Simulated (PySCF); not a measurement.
## Solvent effects on NMR parameters

Bonds (- single, = double, # triple, : aromatic): N1-C2, C2=O3, C2-C4, C4-C5, C5-C6, C6=C7, C7-C8, C8-C9, C9-C4. N1 carries H10, H11; C4 carries H12; C5 carries H13, H14; C6 carries H15; C7 carries H16; C8 carries H17, H18; C9 carries H19, H20. Stereochemistry as in NC(=O)[C@@H]1CC=CCC1. H13, H18, H20 are cis to C2 on the ring; H10 is cis to the C=O or C=S heteroatom; H14, H17, H19 are trans to C2 on the ring; H11 is trans to the C=O or C=S heteroatom.

GIAO PBE0/pcSseg-1 in PySCF 2.14.0 with density-fitted response routines on one PBE0-D3(BJ)/def2-SVP conformer, non-relativistic, equivalent nuclei averaged. Solvents enter as an IEF-PCM continuum (chloroform with ε = 4.7, tetrahydrofuran with ε = 7.4) around the gas-phase geometry. Shifts are referred to TMS computed in the same medium.

In chloroform, δ in ppm: C2 180.2, C6 136.4, C7 135.6, C4 41.2, C9 30.9, C8 29.0, C5 28.9, H15 6.01, H16 5.93, H11 5.25, H10 4.74, H13 2.51, H17 2.13, H18 2.07. Dipole moment 4.63 D.

Task: How does each δ change in the more polar medium?

Result: 
```csv
atoms,environment,"Δδ, tetrahydrofuran"
C2,amide carbonyl carbon,+0.6
C6,alkene CH,0.0
C7,alkene CH,+0.4
C4,sp3 CH α to a carbonyl,0.0
C9,sp3 CH2 in a ring,+0.1
C8,allylic sp3 CH2,+0.1
C5,allylic sp3 CH2,+0.1
H15,hydrogen on an alkene CH,0.00
H16,hydrogen on an alkene CH,+0.02
H11,hydrogen on an amide-type nitrogen,+0.11
H10,hydrogen on an amide-type nitrogen,+0.06
H13,hydrogen on an allylic sp3 CH2,-0.05
H17,hydrogen on an allylic sp3 CH2,+0.02
H18,hydrogen on an allylic sp3 CH2,+0.01
```

Changes are relative to chloroform. The dipole moment becomes 4.80 D in tetrahydrofuran.

Task: Which nuclei move most (in ppm), and what does the model miss?

Result: C2 (amide carbonyl carbon, +0.6 ppm) in tetrahydrofuran. A continuum only polarises the solute; specific hydrogen bonds, the anisotropy of aromatic solvents and changes of geometry or conformer are outside it.

Cost: of two timed runs behind this (PBE0/pcSseg-1 NMR shielding; inputs of 20 atoms), the shorter took 96 s of wall time and the longer 1.7 min, on one thread (processor not recorded).
